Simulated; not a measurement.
Results of a calculation; reference values are marked as such.
Species: the einsteinium ion Es2+. Configuration: [Rn] 5f10.5 6d0.5 (fractional occupations, a model configuration). Code: a radial shooting solver on a logarithmic mesh with Libxc functionals. Model: Dirac Kohn-Sham, LDA (Slater exchange, Perdew-Zunger correlation), spin-unpolarised, spherical densities, point nucleus; open shells fill j = l - 1/2 first.

Unscreened Slater integrals over Kohn-Sham orbitals (eV). Large and small components are both included. Empty in this configuration: 7s1/2.

integral,value
"F0(6d3/2,6d3/2)",9.7963
"F2(6d3/2,6d3/2)",5.1611
"F0(6d3/2,5f7/2)",12.173
"F2(6d3/2,5f7/2)",3.8518
"G3(6d3/2,5f7/2)",1.6748
"G5(6d3/2,5f7/2)",1.2467
"F0(6d3/2,5f5/2)",12.230
"F2(6d3/2,5f5/2)",3.7475
"G1(6d3/2,5f5/2)",2.0942
"G3(6d3/2,5f5/2)",1.5515
"F0(6d3/2,6p3/2)",11.417
"F2(6d3/2,6p3/2)",5.4759
"G1(6d3/2,6p3/2)",6.2642
"G3(6d3/2,6p3/2)",3.8806
"F0(6d3/2,7s1/2)",8.4270
"G2(6d3/2,7s1/2)",3.2769
"F0(5f7/2,5f7/2)",21.704
"F2(5f7/2,5f7/2)",10.617
"F4(5f7/2,5f7/2)",6.8880
"F6(5f7/2,5f7/2)",5.0430
"F0(5f7/2,5f5/2)",22.059
"F2(5f7/2,5f5/2)",10.806
"F4(5f7/2,5f5/2)",7.0178
"G2(5f7/2,5f5/2)",10.789
"G4(5f7/2,5f5/2)",7.0087
"G6(5f7/2,5f5/2)",5.1344
"F0(5f7/2,6p3/2)",16.619
"F2(5f7/2,6p3/2)",7.0669
"G2(5f7/2,6p3/2)",4.4985
"G4(5f7/2,6p3/2)",3.3149
"F0(5f7/2,7s1/2)",9.6384
"G3(5f7/2,7s1/2)",0.62548
"F0(5f5/2,5f5/2)",22.431
"F2(5f5/2,5f5/2)",11.015
"F4(5f5/2,5f5/2)",7.1630
"F0(5f5/2,6p3/2)",16.765
"F2(5f5/2,6p3/2)",6.9939
"G2(5f5/2,6p3/2)",4.2832
"G4(5f5/2,6p3/2)",3.1823
"F0(5f5/2,7s1/2)",9.6695
"G3(5f5/2,7s1/2)",0.58297
"F0(6p3/2,6p3/2)",14.543
"F2(6p3/2,6p3/2)",7.9277
"F0(6p3/2,7s1/2)",9.2240
"G1(6p3/2,7s1/2)",1.3220
"F0(7s1/2,7s1/2)",7.6791

Run time: the run behind this took 0.32 s of wall time on one thread (processor not recorded).
